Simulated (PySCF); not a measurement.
PySCF input for Si(H)(Cl)(OH)(OEt) (C₂H₇ClO₂Si), SMILES CCO[SiH](O)Cl, PBE/def2-TZVP. The structure is a stationary point at PBE0-D3(BJ)/def2-SVP. The values are those of a single conformer.

```python
import numpy as np
from pyscf import gto, scf, dft, lo
from pyscf.data import radii
from pyscf.prop.polarizability import rks as pol

mol = gto.M(
    atom='''
    Si    0.57675234   -0.70100965    0.45088294
    O     1.75338105   -1.47604407   -0.38754868
    Cl    1.19173655    1.18554164    1.05191862
    O    -0.72561890   -0.49815052   -0.53025134
    C    -1.84871704    0.33443509   -0.32973513
    C    -2.57157420    0.52810327   -1.64052886
    H     0.30855325   -1.50441123    1.65992611
    H     1.97368662   -1.12947730   -1.25787778
    H    -2.52273871   -0.12821681    0.41460567
    H    -1.52743612    1.30814135    0.08209852
    H    -3.46063830    1.16118869   -1.50117321
    H    -2.89359652   -0.44003499   -2.05165074
    H    -1.91223437    1.01106414   -2.37692246
    ''',
    basis='def2-TZVP',
    charge=0,
    spin=0,
    max_memory=1600,
    verbose=4,
)
mf = dft.RKS(mol, xc='pbe').density_fit(auxbasis='def2-universal-jkfit')
mf.grids.level = 3
mf.conv_tol = 1e-10
mf.max_cycle = 100
mf.kernel()
mf.analyze()

dm = mf.make_rdm1()
dma, dmb = (dm[0], dm[1]) if dm.ndim == 3 else (dm / 2, dm / 2)
S, Zs, sl = mol.intor('int1e_ovlp'), mol.atom_charges(), mol.aoslice_by_atom()[:, 2:]
def atom_sum(d, blocks=sl):
    return np.array([d[p0:p1].sum() for p0, p1 in blocks])
pop = {'Mulliken': (atom_sum(np.diag(dma @ S)), atom_sum(np.diag(dmb @ S)))}
for name, c in (('lowdin', lo.orth_ao(mol, 'lowdin', pre_orth_ao=None)), ('meta_lowdin', lo.orth_ao(mol, 'meta_lowdin'))):
    c = S @ c
    pop[name] = (atom_sum(np.diag(c.T @ dma @ c)), atom_sum(np.diag(c.T @ dmb @ c)))
orbo = mf.mo_coeff[:, mf.mo_occ > 0]
c = S @ lo.vec_lowdin(lo.iao.iao(mol, orbo), S)
ref = lo.iao.reference_mol(mol).aoslice_by_atom()[:, 2:]
pop['IAO'] = (atom_sum(np.diag(c.T @ dma @ c), ref), atom_sum(np.diag(c.T @ dmb @ c), ref))
for name, (a, b) in pop.items():
    print(name, 'charges', (Zs - a - b).round(4), 'spin', (a - b).round(4))
PS, RS = (dma + dmb) @ S, (dma - dmb) @ S
mayer = np.array([[(PS[a:b, c:d] * PS[c:d, a:b].T + RS[a:b, c:d] * RS[c:d, a:b].T).sum() for c, d in sl] for a, b in sl])
c = S @ lo.orth_ao(mol, 'lowdin', pre_orth_ao=None)
wa, wb = c.T @ dma @ c, c.T @ dmb @ c
wiberg = np.array([[2 * (wa[a:b, e:f]**2 + wb[a:b, e:f]**2).sum() for e, f in sl] for a, b in sl])
for i in range(mol.natm):
    for j in range(i):
        if max(mayer[i, j], wiberg[i, j]) > 0.1:
            print(f'bond order {mol.atom_symbol(j)}{j + 1}-{mol.atom_symbol(i)}{i + 1}: Mayer {mayer[i, j]:.3f}, Wiberg (Lowdin) {wiberg[i, j]:.3f}')
# multipoles about the centre of nuclear charge
Zn = np.array([gto.charge(mol.atom_pure_symbol(i)) for i in range(mol.natm)])
O = Zn @ mol.atom_coords() / Zn.sum()
R = mol.atom_coords() - O
with mol.with_common_orig(O):
    r, rr = mol.intor('int1e_r'), mol.intor('int1e_rr').reshape(3, 3, mol.nao, mol.nao)
dip = (Zs @ R - np.einsum('xij,ij->x', r, dma + dmb)) * 2.541746473
q2 = np.einsum('a,ax,ay->xy', Zs, R, R) - np.einsum('xyij,ij->xy', rr, dma + dmb)
quad = (1.5 * q2 - 0.5 * np.trace(q2) * np.eye(3)) * 1.3450342
print('dipole / D', dip.round(4), 'traceless quadrupole (Buckingham) / D A', quad.round(4))
# charges fitted to the electrostatic potential on shells of 1.4 to 2.0 van der Waals radii
rv = radii.VDW[Zn]
leb = dft.LebedevGrid.MakeAngularGrid(50)[:, :3]
pts = np.vstack([p for s in (1.4, 1.6, 1.8, 2.0) for i in range(mol.natm) for p in [mol.atom_coord(i) + s * rv[i] * leb]
                 for p in [p[(np.linalg.norm(p[:, None] - mol.atom_coords(), axis=2) >= s * rv - 1e-6).all(1)]]])
A = 1 / np.linalg.norm(pts[:, None] - mol.atom_coords(), axis=2)
V = A @ Zs - np.hstack([np.einsum('gij,ij->g', mol.intor('int1e_grids', grids=p), dma + dmb) for p in np.array_split(pts, 40)])
n = mol.natm
esp = np.linalg.solve(np.block([[A.T @ A, np.ones((n, 1))], [np.ones((1, n)), np.zeros((1, 1))]]), np.r_[A.T @ V, mol.charge])[:n]
print('ESP charges', esp.round(4))
p = pol.Polarizability(mf)
p.max_cycle_cphf = 60
try:
    alpha = p.polarizability()
except RuntimeError as err:
    print('polarisability failed:', err)
```

Log of the run:

```
PySCF version 2.14.0

[INPUT] verbose = 4
[INPUT] num. atoms = 13
[INPUT] num. electrons = 66
[INPUT] charge = 0
[INPUT] spin (= nelec alpha-beta = 2S) = 0
[INPUT] symmetry False subgroup None
[INPUT] Mole.unit = angstrom
[INPUT] Symbol           X                Y                Z      unit          X                Y                Z       unit  Magmom
[INPUT]  1 Si     0.576752340000  -0.701009650000   0.450882940000 AA    1.089903964302  -1.324716249177   0.852045270839 Bohr   0.0
[INPUT]  2 O      1.753381050000  -1.476044070000  -0.387548680000 AA    3.313409976502  -2.789319040088  -0.732360865137 Bohr   0.0
[INPUT]  3 Cl     1.191736550000   1.185541640000   1.051918620000 AA    2.252055692134   2.240349008868   1.987838097130 Bohr   0.0
[INPUT]  4 O     -0.725618900000  -0.498150520000  -0.530251340000 AA   -1.371220991808  -0.941368051610  -1.002029809784 Bohr   0.0
[INPUT]  5 C     -1.848717040000   0.334435090000  -0.329735130000 AA   -3.493568887417   0.631990726544  -0.623109089348 Bohr   0.0
[INPUT]  6 C     -2.571574200000   0.528103270000  -1.640528860000 AA   -4.859570946997   0.997970545787  -3.100150244845 Bohr   0.0
[INPUT]  7 H      0.308553250000  -1.504411230000   1.659926110000 AA    0.583081137344  -2.842925203420   3.136805734915 Bohr   0.0
[INPUT]  8 H      1.973686620000  -1.129477300000  -1.257877780000 AA    3.729727167519  -2.134402760913  -2.377044502376 Bohr   0.0
[INPUT]  9 H     -2.522738710000  -0.128216810000   0.414605670000 AA   -4.767285245739  -0.242294655465   0.783491165992 Bohr   0.0
[INPUT] 10 H     -1.527436120000   1.308141350000   0.082098520000 AA   -2.886435939568   2.472028883719   0.155143718032 Bohr   0.0
[INPUT] 11 H     -3.460638300000   1.161188690000  -1.501173210000 AA   -6.539658603180   2.194328603042  -2.836806232434 Bohr   0.0
[INPUT] 12 H     -2.893596520000  -0.440034990000  -2.051650740000 AA   -5.468104937795  -0.831545616326  -3.877058001861 Bohr   0.0
[INPUT] 13 H     -1.912234370000   1.011064140000  -2.376922460000 AA   -3.613599245280   1.910634318969  -4.491732468727 Bohr   0.0

nuclear repulsion = 385.441453000114
number of shells = 98
number of NR pGTOs = 366
number of NR cGTOs = 240
basis = def2-TZVP
ecp = {}


[settings echo left out]
init E= -980.58873398208
  HOMO = -0.34241338378404  LUMO = -0.0435228976874259  gap/eV = 8.13322
cycle= 1 E= -979.983811582463  delta_E= 0.605  |g|= 1.15  |ddm|= 2.72
  HOMO = -0.102600502920575  LUMO = 0.0272389638188487  gap/eV = 3.53311
cycle= 2 E= -979.007415480392  delta_E= 0.976  |g|= 2.48  |ddm|= 2.83
  HOMO = -0.253835074099766  LUMO = -0.0147493373882162  gap/eV = 6.50585
cycle= 3 E= -980.204912907984  delta_E= -1.2  |g|= 0.273  |ddm|= 2.34
  HOMO = -0.251658982526078  LUMO = -0.00834695140042352  gap/eV = 6.62086
cycle= 4 E= -980.219062166271  delta_E= -0.0141  |g|= 0.14  |ddm|= 0.315
  HOMO = -0.259752932121435  LUMO = -0.00773253658019024  gap/eV = 6.85782
cycle= 5 E= -980.222505758383  delta_E= -0.00344  |g|= 0.0538  |ddm|= 0.11
  HOMO = -0.254871404655448  LUMO = -0.00781805687660941  gap/eV = 6.72266
cycle= 6 E= -980.223015942183  delta_E= -0.00051  |g|= 0.0175  |ddm|= 0.044
  HOMO = -0.255761863429702  LUMO = -0.00762771238251359  gap/eV = 6.75207
cycle= 7 E= -980.223067086043  delta_E= -5.11e-05  |g|= 0.00518  |ddm|= 0.0134
  HOMO = -0.255869958290671  LUMO = -0.00786519802216434  gap/eV = 6.74855
cycle= 8 E= -980.223073191579  delta_E= -6.11e-06  |g|= 0.000885  |ddm|= 0.00409
  HOMO = -0.255901245859714  LUMO = -0.00783677110113756  gap/eV = 6.75018
cycle= 9 E= -980.223073352659  delta_E= -1.61e-07  |g|= 0.000296  |ddm|= 0.000866
  HOMO = -0.255904902873623  LUMO = -0.00784838822555645  gap/eV = 6.74996
cycle= 10 E= -980.223073371234  delta_E= -1.86e-08  |g|= 9.52e-05  |ddm|= 0.000241
  HOMO = -0.255909848546447  LUMO = -0.00784903696114247  gap/eV = 6.75008
cycle= 11 E= -980.223073373083  delta_E= -1.85e-09  |g|= 4.33e-05  |ddm|= 0.000117
  HOMO = -0.255908225184377  LUMO = -0.0078483487183818  gap/eV = 6.75005
cycle= 12 E= -980.223073373553  delta_E= -4.7e-10  |g|= 4.84e-06  |ddm|= 4.22e-05
  HOMO = -0.255907840103887  LUMO = -0.00784833198342816  gap/eV = 6.75004
cycle= 13 E= -980.22307337356  delta_E= -6.14e-12  |g|= 2.49e-06  |ddm|= 5.16e-06
  HOMO = -0.255907612971411  LUMO = -0.00784822252896977  gap/eV = 6.75004
Extra cycle  E= -980.223073373554  delta_E= 5.23e-12  |g|= 4.42e-06  |ddm|= 4.56e-06
converged SCF energy = -980.223073373554
**** SCF Summaries ****
Total Energy =                        -980.223073373554371
Nuclear Repulsion Energy =             385.441453000113881
One-electron Energy =                -2118.842087649130463
Two-electron Energy =                  753.177561275462153
Two-electron Coulomb Energy =          832.521635299370246
DFT Exchange-Correlation Energy =      -79.344074023908121
HOMO-LUMO gap [eV] =                     6.750039829215154
**** MO energy ****
MO #1   energy= -100.649467086901  occ= 2
MO #2   energy= -65.4606046339071  occ= 2
[...]
pop of  2 Cl 2pz          1.99989
pop of  2 Cl 3px          1.88391
pop of  2 Cl 3py          1.63632
pop of  2 Cl 3pz          1.89625
pop of  2 Cl 4px          0.00085
pop of  2 Cl 4py          0.00201
pop of  2 Cl 4pz          0.00140
pop of  2 Cl 5px          0.00021
pop of  2 Cl 5py          0.00074
pop of  2 Cl 5pz          0.00021
pop of  2 Cl 6px          0.00008
pop of  2 Cl 6py          0.00012
pop of  2 Cl 6pz          0.00012
pop of  2 Cl 3dxy         0.00510
pop of  2 Cl 3dyz         0.00456
pop of  2 Cl 3dz^2        0.00269
pop of  2 Cl 3dxz         0.00107
pop of  2 Cl 3dx2-y2      0.00618
pop of  2 Cl 4dxy         0.00043
pop of  2 Cl 4dyz         0.00037
pop of  2 Cl 4dz^2        0.00029
pop of  2 Cl 4dxz         0.00011
pop of  2 Cl 4dx2-y2      0.00041
pop of  2 Cl 4f-3         0.00037
pop of  2 Cl 4f-2         0.00019
pop of  2 Cl 4f-1         0.00027
pop of  2 Cl 4f+0         0.00019
pop of  2 Cl 4f+1         0.00004
pop of  2 Cl 4f+2         0.00028
pop of  2 Cl 4f+3         0.00043
pop of  3 O 1s            1.99993
pop of  3 O 2s            1.61600
pop of  3 O 3s            0.00379
pop of  3 O 4s            0.00092
pop of  3 O 5s            0.00013
pop of  3 O 2px           1.47396
pop of  3 O 2py           1.70122
pop of  3 O 2pz           1.77038
pop of  3 O 3px           0.00368
pop of  3 O 3py           0.00500
pop of  3 O 3pz           0.00467
pop of  3 O 4px           0.00093
pop of  3 O 4py           0.00025
pop of  3 O 4pz           0.00087
pop of  3 O 3dxy          0.00170
pop of  3 O 3dyz          0.00176
pop of  3 O 3dz^2         0.00220
pop of  3 O 3dxz          0.00310
pop of  3 O 3dx2-y2       0.00094
pop of  3 O 4dxy          0.00019
pop of  3 O 4dyz          0.00022
pop of  3 O 4dz^2         0.00028
pop of  3 O 4dxz          0.00046
pop of  3 O 4dx2-y2       0.00017
pop of  3 O 4f-3          0.00029
pop of  3 O 4f-2          0.00016
pop of  3 O 4f-1          0.00003
pop of  3 O 4f+0          0.00008
pop of  3 O 4f+1          0.00019
pop of  3 O 4f+2          0.00020
pop of  3 O 4f+3          0.00025
pop of  4 C 1s            1.99986
pop of  4 C 2s            0.99198
pop of  4 C 3s            0.00304
pop of  4 C 4s            0.00079
pop of  4 C 5s            0.00008
pop of  4 C 2px           0.89156
pop of  4 C 2py           1.01201
pop of  4 C 2pz           1.06730
pop of  4 C 3px           0.00386
pop of  4 C 3py           0.00433
pop of  4 C 3pz           0.00332
pop of  4 C 4px           0.00072
pop of  4 C 4py           0.00051
pop of  4 C 4pz           0.00057
pop of  4 C 3dxy          0.00203
pop of  4 C 3dyz          0.00134
pop of  4 C 3dz^2         0.00090
pop of  4 C 3dxz          0.00219
pop of  4 C 3dx2-y2       0.00253
pop of  4 C 4dxy          0.00015
pop of  4 C 4dyz          0.00023
pop of  4 C 4dz^2         0.00017
pop of  4 C 4dxz          0.00024
pop of  4 C 4dx2-y2       0.00009
pop of  4 C 4f-3          0.00044
pop of  4 C 4f-2          0.00047
pop of  4 C 4f-1          0.00004
pop of  4 C 4f+0          0.00022
pop of  4 C 4f+1          0.00053
pop of  4 C 4f+2          0.00014
pop of  4 C 4f+3          0.00014
pop of  5 C 1s            1.99985
pop of  5 C 2s            1.03400
pop of  5 C 3s            0.00245
pop of  5 C 4s            0.00114
pop of  5 C 5s            0.00005
pop of  5 C 2px           1.10680
pop of  5 C 2py           1.13358
pop of  5 C 2pz           1.05354
pop of  5 C 3px           0.00304
pop of  5 C 3py           0.00244
pop of  5 C 3pz           0.00264
pop of  5 C 4px           0.00024
pop of  5 C 4py           0.00025
pop of  5 C 4pz           0.00039
pop of  5 C 3dxy          0.00104
pop of  5 C 3dyz          0.00056
pop of  5 C 3dz^2         0.00066
pop of  5 C 3dxz          0.00099
pop of  5 C 3dx2-y2       0.00050
pop of  5 C 4dxy          0.00022
pop of  5 C 4dyz          0.00023
pop of  5 C 4dz^2         0.00021
pop of  5 C 4dxz          0.00015
pop of  5 C 4dx2-y2       0.00012
pop of  5 C 4f-3          0.00049
pop of  5 C 4f-2          0.00054
pop of  5 C 4f-1          0.00004
pop of  5 C 4f+0          0.00017
pop of  5 C 4f+1          0.00068
pop of  5 C 4f+2          0.00014
pop of  5 C 4f+3          0.00015
pop of  6 H 1s            1.10125
pop of  6 H 2s            0.00483
pop of  6 H 3s            0.00157
pop of  6 H 2px           0.00049
pop of  6 H 2py           0.00164
pop of  6 H 2pz           0.00349
pop of  7 H 1s            0.62737
pop of  7 H 2s            0.00695
pop of  7 H 3s            0.00632
pop of  7 H 2px           0.00130
pop of  7 H 2py           0.00142
pop of  7 H 2pz           0.00081
pop of  8 H 1s            0.89034
pop of  8 H 2s            0.00430
pop of  8 H 3s            0.00270
pop of  8 H 2px           0.00039
pop of  8 H 2py           0.00032
pop of  8 H 2pz           0.00039
pop of  9 H 1s            0.88810
pop of  9 H 2s            0.00454
pop of  9 H 3s            0.00277
pop of  9 H 2px           0.00032
pop of  9 H 2py           0.00063
pop of  9 H 2pz           0.00020
pop of  10 H 1s           0.87183
pop of  10 H 2s           0.00371
pop of  10 H 3s           0.00234
pop of  10 H 2px          0.00044
pop of  10 H 2py          0.00024
pop of  10 H 2pz          0.00004
pop of  11 H 1s           0.87187
pop of  11 H 2s           0.00423
pop of  11 H 3s           0.00247
pop of  11 H 2px          0.00008
pop of  11 H 2py          0.00044
pop of  11 H 2pz          0.00014
pop of  12 H 1s           0.87315
pop of  12 H 2s           0.00427
pop of  12 H 3s           0.00246
pop of  12 H 2px          0.00022
pop of  12 H 2py          0.00013
pop of  12 H 2pz          0.00031
 [note: PySCF takes these on meta-Lowdin orbitals]
 ** Mulliken atomic charges  **
charge of    0Si =      1.15203
charge of    1O =     -0.71357
charge of    2Cl =     -0.31466
charge of    3O =     -0.59395
charge of    4C =      0.00826
charge of    5C =     -0.34731
charge of    6H =     -0.11326
charge of    7H =      0.35582
charge of    8H =      0.10155
charge of    9H =      0.10345
charge of   10H =      0.12141
charge of   11H =      0.12076
charge of   12H =      0.11947
Dipole moment(X, Y, Z, Debye): -1.28757,  0.35387, -1.13107
Mulliken charges [ 0.5231 -0.4649 -0.2396 -0.264  -0.0552 -0.3253 -0.0318  0.3172  0.0971
  0.099   0.1116  0.1182  0.1145] spin [0. 0. 0. 0. 0. 0. 0. 0. 0. 0. 0. 0. 0.]
lowdin charges [-0.3193 -0.0791  0.2148  0.1174 -0.3764 -0.3209 -0.0356  0.1801  0.1228
  0.1192  0.1278  0.125   0.1242] spin [0. 0. 0. 0. 0. 0. 0. 0. 0. 0. 0. 0. 0.]
meta_lowdin charges [ 1.152  -0.7136 -0.3147 -0.594   0.0083 -0.3473 -0.1133  0.3558  0.1016
  0.1034  0.1214  0.1208  0.1195] spin [0. 0. 0. 0. 0. 0. 0. 0. 0. 0. 0. 0. 0.]
IAO charges [ 1.2779 -0.7644 -0.3374 -0.6278 -0.0494 -0.4334 -0.1496  0.3736  0.1301
  0.1308  0.1498  0.1506  0.1493] spin [0. 0. 0. 0. 0. 0. 0. 0. 0. 0. 0. 0. 0.]
bond order Si1-O2: Mayer 1.298, Wiberg (Lowdin) 1.746
bond order Si1-Cl3: Mayer 1.136, Wiberg (Lowdin) 1.791
bond order Si1-O4: Mayer 1.238, Wiberg (Lowdin) 1.604
bond order Si1-C5: Mayer 0.055, Wiberg (Lowdin) 0.193
bond order O4-C5: Mayer 0.953, Wiberg (Lowdin) 1.457
bond order O4-C6: Mayer -0.019, Wiberg (Lowdin) 0.126
bond order C5-C6: Mayer 1.029, Wiberg (Lowdin) 1.345
bond order Si1-H7: Mayer 0.925, Wiberg (Lowdin) 0.911
bond order Si1-H8: Mayer 0.036, Wiberg (Lowdin) 0.114
bond order O2-H8: Mayer 0.873, Wiberg (Lowdin) 1.009
bond order C5-H9: Mayer 0.949, Wiberg (Lowdin) 0.874
bond order C5-H10: Mayer 0.944, Wiberg (Lowdin) 0.868
bond order C6-H11: Mayer 0.955, Wiberg (Lowdin) 0.897
bond order C6-H12: Mayer 0.964, Wiberg (Lowdin) 0.901
bond order C6-H13: Mayer 0.966, Wiberg (Lowdin) 0.902
dipole / D [-1.2876  0.3539 -1.1311] traceless quadrupole (Buckingham) / D A [[ 2.6742 -0.644  -4.8213]
 [-0.644  -4.6545 -1.3389]
 [-4.8213 -1.3389  1.9804]]
ESP charges [ 0.3143 -0.5197 -0.154  -0.2972  0.3206 -0.4147  0.015   0.415   0.0012
 -0.012   0.1059  0.1112  0.1144]
Isotropic polarizability 69.4100667816
Polarizability anisotropy 7.86398372384
 [note: in bohr^3; PySCF takes this from the diagonal elements alone, in the input frame. The off-diagonal ones (xy -1.82, xz 6.26, yz 1.32) are left out, so the rotation-invariant anisotropy is larger]
```

The run converged.

Cost: about 3 core-minutes (a rough figure).
